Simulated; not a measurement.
All-electron atom: Po V in [Kr] 4d10 4f14 5s2 5p5.75 5d10 6s2 6p0.25 (fractional occupations, a model configuration). Method: scalar-relativistic Kohn-Sham, r2SCAN, spin-polarised, spherical densities, finite nucleus; open shells are filled with parallel spins first (spin-orbit coupling, left out, can overturn this in heavy ions); meta-GGA in the generalised Kohn-Sham scheme; Fermi nuclear charge, rms radius 5.5628 fm; computed with a radial shooting solver on a logarithmic mesh with Libxc functionals.

Normalised radial functions P(r) = r R(r), r in bohr:

```
   r/bohr * 5d down (the largest magnitude, 1.06, reaches the edge; | marks zero)
 0.001972                             *
 0.002278                             *
 0.002652                             *
 0.003062                             *
 0.003565                             *
  0.00415                             *
 0.004793                             *
  0.00558                             *
 0.006444                             *
 0.007502                             *
 0.008733                             *
  0.01009                             *
  0.01174                             *
  0.01356                             *
  0.01579                             *
  0.01838                             |*
  0.02122                             |*
  0.02471                             |*
  0.02853                             | *
  0.03322                             |  *
  0.03836                             |  *
  0.04466                             |   *
  0.05199                             |     *
  0.06005                             |      *
   0.0699                             |       *
  0.08073                             |        *
  0.09398                             |         *
   0.1094                             |        *
   0.1264                             |       *
   0.1471                             |    *
   0.1699                             |*
   0.1978                         *   |
   0.2284                     *       |
   0.2659                 *           |
   0.3096               *             |
   0.3575                *            |
   0.4162                    *        |
   0.4806                           * |
   0.5595                             |     *
   0.6514                             |              *
   0.7523                             |                     *
   0.8758                             |                         *
    1.011                             |                          *
    1.177                             |                        *
    1.371                             |                    *
    1.583                             |               *
    1.843                             |          *
    2.128                             |      *
    2.478                             |   *
    2.862                             | *
    3.331                             |*
    3.878                             *
    4.479                             *
    5.214                             *
    6.022                             *
     7.01                             *
```

5d down: eigenvalue -75.833 eV, 2 radial nodes at r = 0.177, 0.500 bohr, <r> = 1.15 bohr, 90 % of the charge inside 1.70 bohr.

Time and hardware: the run behind this took 0.37 s on one thread (processor not recorded).
